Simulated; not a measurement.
The numbers below are computed, except where a source is named.
Correlation energies from several functionals, in hartree. Species: Mc [Rn] 5f14 6d10 7s2 7p3; Lu3+ [Xe] 4f14; In21+ [Ar] 3d10; Ca+ [Ar] 4s1; Ar [Ar]. Code: a radial shooting solver on a logarithmic mesh with Libxc functionals. Model: non-relativistic Kohn-Sham, exchange-only B88, spin-polarised, spherical densities, point nucleus. Every spin shell is full or empty, so the densities are truly spherical. Functionals are evaluated on that one density, not self-consistently.

PW92: Mc -12.515; Lu3+ -7.1106; In21+ -3.1856; Ca+ -1.5354; Ar -1.4227
PZ: Mc -12.532; Lu3+ -7.1144; In21+ -3.1905; Ca+ -1.5325; Ar -1.4207
Wigner: Mc -6.1762; Lu3+ -3.7000; In21+ -1.5470; Ca+ -0.95774; Ar -0.92942
Chachiyo: Mc -12.392; Lu3+ -7.0309; In21+ -3.1565; Ca+ -1.5091; Ar -1.3968
PBE: Mc -7.6150; Lu3+ -4.1272; In21+ -1.5790; Ca+ -0.74839; Ar -0.70271
P86: Mc -8.5129; Lu3+ -4.6434; In21+ -1.8988; Ca+ -0.85533; Ar -0.79863
PW91: Mc -8.1333; Lu3+ -4.4377; In21+ -1.7537; Ca+ -0.82066; Ar -0.76709
OP (B88): Mc -6.3036; Lu3+ -3.6433; In21+ -1.5161; Ca+ -0.77408; Ar -0.72481
revTPSS: Mc -7.6597; Lu3+ -4.1616; In21+ -1.5957; Ca+ -0.76788; Ar -0.72449
SCAN: Mc -7.6669; Lu3+ -4.1780; In21+ -1.5547; Ca+ -0.74267; Ar -0.69147

Cost: 5 timed runs behind this took 0.2 to 0.54 s of wall time each (median 0.21 s), on one thread (processor not recorded).
